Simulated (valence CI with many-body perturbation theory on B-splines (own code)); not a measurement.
**Rn81+: electric-dipole lines**

Computed by configuration interaction combined with many-body perturbation theory (CI+MBPT): three valence electrons over a frozen Dirac-Fock core [He], radial functions for each j: 11 s, 11 p, 9 d, 7 f, 5 g, 2 h, 1 i, with the one-electron correlation potential Σ1, the two-electron term Σ2, the three-electron term Σ3, Breit, model QED; selected CI, second order for the rest (own B-spline code, finite nucleus).

The last digits are not significant, and no measured levels were compared; by estimate large intervals hold to a few tenths of a per cent, small ones and those within an open d or f shell to about a per cent.

Lines 51 to 100 of 295 in falling wavelength, among levels below 1484.7 Ry, chosen from the strongest by gf and those to the six lowest levels. Wavelengths and rates use the calculated energies. Electric multipoles are in the length gauge, E1 and E2 with the static RPA response of the core. Weak lines are less certain than strong ones. Lines between different terms over intervals too small for the method are left out, as are lines whose strength nearly cancels. The highest levels of a list are the least certain.

Levels are named by their leading jj configuration (3d3/2^4 stands for four electrons in 3d with j = 3/2), which in mixed levels can hold well under half, so a name can repeat and another be missing. Letters in brackets count levels of one name in rising energy.

```
λ vac (nm)                          Upper                       Lower   A (s⁻¹)  S (a.u.) with core polarisation  S without
     1.279         (2s 2p3/2 3p3/2) J=7/2         (2s 2p3/2 3s) J=5/2  6.50e+12                         5.37e-02   5.37e-02
     1.275     (2s 2p3/2 3p3/2) J=5/2 [a]     (2s 2p3/2 3s) J=3/2 [a]  2.82e+12                         1.73e-02   1.73e-02
     1.274  (2p1/2 2p3/2 3p3/2) J=3/2 [b]  (2p1/2 2p3/2 3s) J=3/2 [b]  1.93e+12                         7.85e-03   7.86e-03
     1.267     (2s 2p3/2 3p3/2) J=1/2 [a]     (2s 2p3/2 3s) J=3/2 [a]  5.70e+12                         1.15e-02   1.15e-02
     1.266  (2p1/2 2p3/2 3p3/2) J=5/2 [b]  (2p1/2 2p3/2 3s) J=3/2 [b]  2.70e+12                         1.62e-02   1.62e-02
     1.266          (2p1/2^2 3p3/2) J=3/2          (2p1/2^2 3s) J=1/2  6.17e+12                         2.47e-02   2.47e-02
     1.263         (2s 2p1/2 3p3/2) J=5/2         (2s 2p1/2 3s) J=3/2  5.52e+12                         3.30e-02   3.30e-02
     1.261     (2s 2p3/2 3p3/2) J=3/2 [b]     (2s 2p3/2 3s) J=3/2 [b]  3.06e+12                         1.21e-02   1.21e-02
     1.260     (2s 2p1/2 3p3/2) J=3/2 [a]     (2s 2p1/2 3s) J=1/2 [a]  6.29e+12                         2.49e-02   2.49e-02
     1.259             (2s^2 3p3/2) J=3/2             (2s^2 3s) J=1/2  6.84e+12                         2.69e-02   2.69e-02
     1.254  (2p1/2 2p3/2 3p3/2) J=3/2 [b]      (2p1/2 2p3/2 3s) J=1/2  2.16e+12                         8.42e-03   8.42e-03
     1.253  (2p1/2 2p3/2 3p3/2) J=5/2 [b]      (2p1/2 2p3/2 3s) J=5/2  2.88e+12                         1.67e-02   1.67e-02
     1.248     (2s 2p3/2 3p3/2) J=3/2 [b]         (2s 2p3/2 3s) J=1/2  3.94e+12                         1.51e-02   1.51e-02
     1.248     (2s 2p1/2 3p3/2) J=3/2 [b]         (2s 2p1/2 3s) J=3/2  3.20e+12                         1.23e-02   1.23e-02
     1.242     (2s 2p3/2 3p3/2) J=1/2 [b]         (2s 2p3/2 3s) J=1/2  5.68e+12                         1.07e-02   1.07e-02
     1.238  (2p1/2 2p3/2 3p3/2) J=3/2 [b]  (2p1/2 2p3/2 3s) J=3/2 [a]  2.35e+12                         8.83e-03   8.83e-03
     1.231     (2s 2p3/2 3p3/2) J=5/2 [a]         (2s 2p3/2 3s) J=5/2  3.92e+12                         2.17e-02   2.17e-02
     1.227             (2s^2 3d5/2) J=5/2         (2s 2p1/2 3s) J=3/2  1.25e+12                         6.84e-03   6.84e-03
     1.223  (2p1/2 2p3/2 3p3/2) J=1/2 [b]  (2p1/2 2p3/2 3s) J=3/2 [b]  5.69e+12                         1.03e-02   1.03e-02
    0.4783             (2s^2 2p3/2) J=3/2          (2s 2p1/2^2) J=1/2  2.27e+11                         4.90e-05   4.91e-05
    0.3872     (2s 2p1/2 2p3/2) J=3/2 [a]          (2s^2 2p1/2) J=1/2  5.41e+11                         6.21e-05   6.21e-05
    0.3851             (2s 2p3/2^2) J=5/2          (2s^2 2p3/2) J=3/2  1.29e+13                         2.19e-03   2.19e-03
    0.3812          (2p1/2 2p3/2^2) J=3/2      (2s 2p1/2 2p3/2) J=1/2  3.32e+13                         3.63e-03   3.64e-03
    0.3788          (2p1/2 2p3/2^2) J=5/2  (2s 2p1/2 2p3/2) J=3/2 [b]  4.09e+13                         6.58e-03   6.59e-03
    0.3779  (2p1/2 2p3/2 3p3/2) J=3/2 [a]  (2s 2p1/2 3p3/2) J=3/2 [b]  2.10e+13                         2.24e-03   2.24e-03
    0.3779  (2p1/2 2p3/2 3d5/2) J=3/2 [a]      (2s 2p1/2 3d5/2) J=3/2  2.13e+13                         2.27e-03   2.28e-03
    0.3777  (2p1/2 2p3/2 3d5/2) J=5/2 [a]  (2s 2p1/2 3d5/2) J=5/2 [b]  1.67e+13                         2.67e-03   2.67e-03
    0.3771                (2p3/2^3) J=3/2          (2s 2p3/2^2) J=3/2  8.35e+13                         8.84e-03   8.85e-03
    0.3771     (2p1/2 2p3/2 3s) J=3/2 [b]     (2s 2p1/2 3s) J=1/2 [b]  3.13e+13                         3.32e-03   3.32e-03
    0.3771  (2p1/2 2p3/2 3d3/2) J=5/2 [a]      (2s 2p1/2 3d3/2) J=5/2  2.15e+13                         3.41e-03   3.42e-03
    0.3770                (2p3/2^3) J=3/2          (2s 2p3/2^2) J=1/2  1.99e+13                         2.10e-03   2.10e-03
    0.3769      (2p1/2 2p3/2 3d5/2) J=9/2      (2s 2p1/2 3d5/2) J=7/2  3.55e+13                         9.38e-03   9.39e-03
    0.3768      (2p1/2 2p3/2 3p3/2) J=7/2      (2s 2p1/2 3p3/2) J=5/2  3.89e+13                         8.22e-03   8.23e-03
    0.3756     (2s 2p3/2 3d5/2) J=7/2 [b]          (2s^2 3d5/2) J=5/2  4.67e+13                         9.78e-03   9.79e-03
    0.3756  (2p1/2 2p3/2 3d5/2) J=5/2 [b]      (2s 2p1/2 3d5/2) J=3/2  1.63e+13                         2.56e-03   2.56e-03
    0.3753     (2s 2p3/2 3p3/2) J=5/2 [b]          (2s^2 3p3/2) J=3/2  5.34e+13                         8.37e-03   8.38e-03
    0.3753  (2p1/2 2p3/2 3d3/2) J=5/2 [b]  (2s 2p1/2 3d3/2) J=3/2 [b]  3.48e+13                         5.45e-03   5.45e-03
    0.3752      (2p1/2 2p3/2 3d3/2) J=7/2      (2s 2p1/2 3d3/2) J=5/2  3.57e+13                         7.44e-03   7.45e-03
    0.3751      (2p1/2 2p3/2 3p1/2) J=5/2      (2s 2p1/2 3p1/2) J=3/2  4.03e+13                         6.29e-03   6.30e-03
    0.3750  (2p1/2 2p3/2 3d5/2) J=7/2 [a]  (2s 2p1/2 3d5/2) J=5/2 [a]  2.98e+13                         6.20e-03   6.21e-03
    0.3749  (2p1/2 2p3/2 3p1/2) J=3/2 [b]  (2s 2p1/2 3p1/2) J=1/2 [b]  4.03e+13                         4.19e-03   4.19e-03
    0.3748  (2p1/2 2p3/2 3p3/2) J=5/2 [a]  (2s 2p1/2 3p3/2) J=3/2 [a]  2.86e+13                         4.46e-03   4.46e-03
    0.3748  (2p1/2 2p3/2 3d5/2) J=7/2 [b]  (2s 2p1/2 3d5/2) J=5/2 [b]  1.84e+13                         3.82e-03   3.83e-03
    0.3746  (2p1/2 2p3/2 3d3/2) J=3/2 [b]  (2s 2p1/2 3d3/2) J=3/2 [b]  2.02e+13                         2.10e-03   2.10e-03
    0.3744     (2s 2p3/2 3d3/2) J=3/2 [b]          (2s^2 3d3/2) J=3/2  5.46e+13                         5.65e-03   5.66e-03
    0.3740  (2p1/2 2p3/2 3p3/2) J=5/2 [b]  (2s 2p1/2 3p3/2) J=3/2 [b]  1.80e+13                         2.79e-03   2.79e-03
    0.3739     (2s 2p3/2 3d3/2) J=5/2 [b]          (2s^2 3d3/2) J=3/2  4.92e+13                         7.61e-03   7.62e-03
    0.3737         (2s 2p3/2 3p1/2) J=1/2          (2s^2 3p1/2) J=1/2  5.65e+13                         2.91e-03   2.91e-03
    0.3736         (2p1/2 2p3/2 3s) J=5/2         (2s 2p1/2 3s) J=3/2  3.98e+13                         6.14e-03   6.15e-03
    0.3736            (2s 2p3/2 3s) J=1/2             (2s^2 3s) J=1/2  5.64e+13                         2.90e-03   2.91e-03
```

The calculation behind this took 1.9 min of wall time on one thread of Arm Neoverse V1. The host was shared with other jobs, which can slow a run.
